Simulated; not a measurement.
Values are calculated unless marked as measured or tabulated.
The mean radii <r> (bohr) of the occupied orbitals of an atom or ion are listed with their occupations. Code: a radial shooting solver on a logarithmic mesh with Libxc functionals. Model: scalar-relativistic Kohn-Sham, BLYP, spin-polarised, spherical densities, finite nucleus; Fermi nuclear charge, rms radius of each element as measured or else 0.836 A^(1/3) + 0.57 fm.

| orbital | occ. | <r> |
|---|---|---|
| 1s up | 1 | 0.01504 |
| 1s down | 1 | 0.01504 |
| 2s up | 1 | 0.06326 |
| 2s down | 1 | 0.06326 |
| 2p up | 3 | 0.05799 |
| 2p down | 3 | 0.05799 |
| 3s up | 1 | 0.1632 |
| 3s down | 1 | 0.1632 |
| 3p up | 3 | 0.1660 |
| 3p down | 3 | 0.1660 |
| 3d up | 5 | 0.1506 |
| 3d down | 5 | 0.1506 |
| 4s up | 1 | 0.3567 |
| 4s down | 1 | 0.3567 |
| 4p up | 3 | 0.3816 |
| 4p down | 3 | 0.3816 |
| 4d up | 5 | 0.3987 |
| 4d down | 5 | 0.3987 |
| 4f up | 7 | 0.4070 |
| 4f down | 7 | 0.4068 |
| 5s up | 1 | 0.7668 |
| 5s down | 1 | 0.7663 |
| 5p up | 3 | 0.8660 |
| 5p down | 3 | 0.8655 |
| 5d up | 5 | 1.058 |
| 5d down | 4 | 1.058 |
| 6s up | 1 | 1.768 |
| 6s down | 1 | 1.772 |
| 6p up | 3 | 2.192 |
| 6p down | 2 | 2.209 |
| 7p up | 1 | 5.716 |

Name the element and its charge. Open shells, if any, are filled with parallel spins first.

Answer. Z = 86, radon, charge +1: Rn+ in [Xe] 4f14 5d9 6s2 6p5 7p1. The 1s radius gives Z: for a bare nucleus <r> = (2 gamma + 1)/(2Z) with gamma = sqrt(1 - (Z/c)^2), 0.01487 bohr for Z = 86, and screening makes it slightly larger (0.01504 here). The occupations add up to 85, and the charge is Z minus that.

Time and hardware: the calculation behind this took 0.33 s (wall time) on one thread (processor not recorded).
